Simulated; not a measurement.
Hs5+, 103 electrons, occupied as [Rn] 5f14 6d3 (the NIST ground configuration).

Calculated with a radial shooting solver on a logarithmic mesh with Libxc functionals: non-relativistic Kohn-Sham, LDA (Slater exchange, Perdew-Wang correlation), spin-unpolarised, spherical densities, point nucleus; relativity is left out, which matters for an element this heavy.

Energy parts (Ry):
total: -75083.5748
kinetic: 75066.4192
electron-nucleus: -177671.1842
Hartree: 28625.8790
exchange-correlation: -1104.6888

Orbitals (lengths in bohr, moments of r in powers of bohr; <r^-3> diverges for s and p1/2; r(90%) holds 90 % of the orbital's charge):
| orbital | occ. | eigenvalue (Ry) | <r> | <r^2> | <r^-3> | r(90%) |
|---|---|---|---|---|---|---|
| 1s | 2 | -10299.88 | 0.01399 | 0.0002614 | - | 0.0249 |
| 2s | 2 | -1849.315 | 0.05821 | 0.003966 | - | 0.0890 |
| 2p | 6 | -1799.269 | 0.04898 | 0.002899 | 46400 | 0.0789 |
| 3s | 2 | -494.6763 | 0.1432 | 0.02332 | - | 0.208 |
| 3p | 6 | -469.2160 | 0.1352 | 0.02110 | 10870 | 0.201 |
| 3d | 10 | -421.4682 | 0.1164 | 0.01573 | 2013 | 0.179 |
| 4s | 2 | -139.0937 | 0.2973 | 0.09924 | - | 0.421 |
| 4p | 6 | -126.6631 | 0.2943 | 0.09798 | 3031 | 0.422 |
| 4d | 10 | -103.2636 | 0.2858 | 0.09355 | 527.0 | 0.419 |
| 4f | 14 | -70.31401 | 0.2647 | 0.08062 | 147.6 | 0.402 |
| 5s | 2 | -35.60638 | 0.5867 | 0.3842 | - | 0.824 |
| 5p | 6 | -30.27954 | 0.6025 | 0.4068 | 831.4 | 0.852 |
| 5d | 10 | -20.64481 | 0.6417 | 0.4660 | 127.4 | 0.925 |
| 6s | 2 | -8.71193 | 1.247 | 1.728 | - | 1.75 |
| 5f | 14 | -8.56024 | 0.7593 | 0.6713 | 25.26 | 1.15 |
| 6p | 6 | -7.01102 | 1.351 | 2.035 | 155.0 | 1.92 |
| 6d | 3 | -4.33645 | 1.665 | 3.112 | 16.84 | 2.41 |

The highest occupied level is 6d at -59.000 eV. Summed over all electrons, <r^2> = 45.47 bohr^2, which gives a Langevin (diamagnetic) susceptibility term of -36 x 10^-6 cm^3/mol. For comparison, the ionisation energy in NIST's Atomic Spectra Database is 64.0 eV (semi-empirical). In exact Kohn-Sham theory the highest level is minus the ionisation energy, but local and semilocal functionals leave it too shallow, through self-interaction and a potential that decays too fast; potentials with the right tail come closer. Virial ratio -V/T = 2.00023. The density falls to 0.001 e/bohr^3 at r = 3.20 bohr. The electron density at the nucleus is 9.131e+05 e/bohr^3.

Beside tabulated values, note that spin-unpolarised runs miss the spin-polarisation part of the exchange energy of open shells.

Cost: the run behind this took 0.14 s of wall time on one thread (processor not recorded).
